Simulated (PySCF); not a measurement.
Spectrum to structure. The calculation used TDDFT CAM-B3LYP/def2-SVPD, vertical, gas phase, core orbitals frozen in the response (PySCF). Geometries: PBE0-D3(BJ)/def2-SVP, one conformer each.

```tsv
state	E (eV)	λ (nm)	f
S1	4.75	260.8	0.065
S2	5.51	225.0	0.013
S3	5.69	217.9	0.082
S4	6.25	198.2	0.0025
S5	6.44	192.5	0.0023
S6	6.73	184.1	0.538
```

Orbital energies (eV): HOMO-3 -11.12, HOMO-2 -10.33, HOMO-1 -8.48, HOMO -7.10, LUMO 0.74, LUMO+1 1.19, LUMO+2 1.40.

**Question.** Which candidate is it? All have the formula C7H8FN.
A. `Cc1cc(F)ccc1N`
B. `NCC1=CC=C(F)C=C1`
C. `NCc1cccc(F)c1`

**Answer.** A. Its S1, at 4.75 eV, is the lowest among the candidates; the nearest of the others has S1 at 5.27 eV. S1 is HOMO→LUMO (89%), HOMO-1→LUMO+2 (9%). Löwdin shares by element: HOMO carbon 41% or more, nitrogen 22% (atoms not listed hold the other 36%); LUMO carbon 70% or more (atoms not listed hold the other 30%). At the same level the other candidates give, for their lowest levels:
- `NCc1cccc(F)c1`: 5.34 eV (f 0.015); 5.95 eV (f 0.067); 6.32 eV (f 0.059); 6.58 eV (f 0.091); 6.70 eV (f 0.036); T1 4.04 eV; HOMO -8.31, LUMO 0.39 eV
- `NCc1ccc(F)cc1`: 5.27 eV (f 0.017); 5.99 eV (f 0.070); 6.40 eV (f 0.087); 6.45 eV (f 0.009); 6.68 eV (f 0.021); T1 4.03 eV; HOMO -8.17, LUMO 0.38 eV

Conformer computed: `[CH3:1][c:2]1[cH:3][c:4]([F:5])[cH:6][cH:7][c:8]1[NH2:9]`: H–N9–C8–C7 153°, H–N9–C8–C7 19°.
Triplets come from the Tamm–Dancoff approximation.

Time and hardware: 3 timed runs behind this (TDDFT CAM-B3LYP/def2-SVPD; inputs of 17 atoms) needed 1.8 to 7.7 min of wall time each, on one thread (processor not recorded).
